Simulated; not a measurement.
`NB1OCO1` + H₂ → `B1OCO1` + NH₃ at 400 K and 1 bar (hydrogenolysis of a B–N bond).

Program: an electronic-structure code. Geometries: PBE0-D4/def2-TZVP. ΔE: electronic, gas phase. CCSD(T)/CBS is the MP2 limit (def2-TZVPP, def2-QZVPP) plus CCSD(T) − MP2 in def2-TZVPP, frozen cores. This one scheme is used for every species. One conformer a species, not always the lowest.

```tsv
species	CCSD(T)/CBS energy (Eh)	H − E (kJ/mol)	S (J/(mol·K))
`NB1OCO1`	-270.40461	202.3	313.3
H₂	-1.17544	38.0	139.0
`B1OCO1`	-215.04375	148.0	274.0
NH₃	-56.50880	104.2	203.1
```

H − E and S are ideal-gas, rigid-rotor, harmonic terms from PBE0-D4/def2-TZVP, for one conformer and one mirror image of each species. For small species the MP2-based limit differs from directly extrapolated CCSD(T) by up to some mEh (0.8 for H₂); such offsets cancel only in part. 1 Eh = 2625.50 kJ/mol, R = 8.31446 J/(mol·K).

By hand: ΔE, ΔH, ΔS and ΔG.

ΔE = (-215.04375) + (-56.50880) − (-270.40461) − (-1.17544) = 0.02750 Eh = 72.2 kJ/mol. Δ(H − E) = 148.0 + 104.2 − 202.3 − 38.0 = 11.9, so ΔH = 84.1 kJ/mol. ΔS = 274.0 + 203.1 − 313.3 − 139.0 = 24.8 J/(mol·K). ΔG = 84.1 − 400 × (24.8)/1000 = 74.2 kJ/mol.

By hand: the equilibrium constant, and the temperature at which ΔG would vanish if ΔH and ΔS stayed fixed.

log₁₀ K = −ΔG/(RT ln 10) = -9.7. ΔG = 0 at ΔH/ΔS = 3391 K, far beyond where these terms or the molecules hold.

ΔH outweighs TΔS. A doubt of 5 kJ/mol in ΔE shifts log₁₀ K by 0.7 here. Other conformers and mirror images would add mixing entropy, several J/(mol·K) or more a flexible species. These are equilibria of isolated gas molecules and say nothing of rates. Largest T1 diagnostic: 0.015 (customary marks: 0.02 for closed shells, 0.045 for open ones).

Wall-clock times of runs on species here (2 to 9 atoms): PBE0-D4/def2-TZVPP single point (4 runs), 0.05 to 2.6 s each; CCSD(T)/def2-TZVPP single point (4 runs), 0.1 to 95 s each; CCSD(T)/def2-QZVPP single point (2 runs), 0.15 to 10 s each; PBE0-D4/def2-TZVP relaxation (4 runs), 0.15 to 18 s each; MP2/def2-QZVPP single point (2 runs), 11 to 18 s each; PBE0-D4/def2-TZVP vibrational analysis (4 runs), 0.15 s to 1.8 min each. They ran on 2 threads of various AMD EPYC and Arm Neoverse processors (where recorded). Some hosts were shared, and the program was a development build.
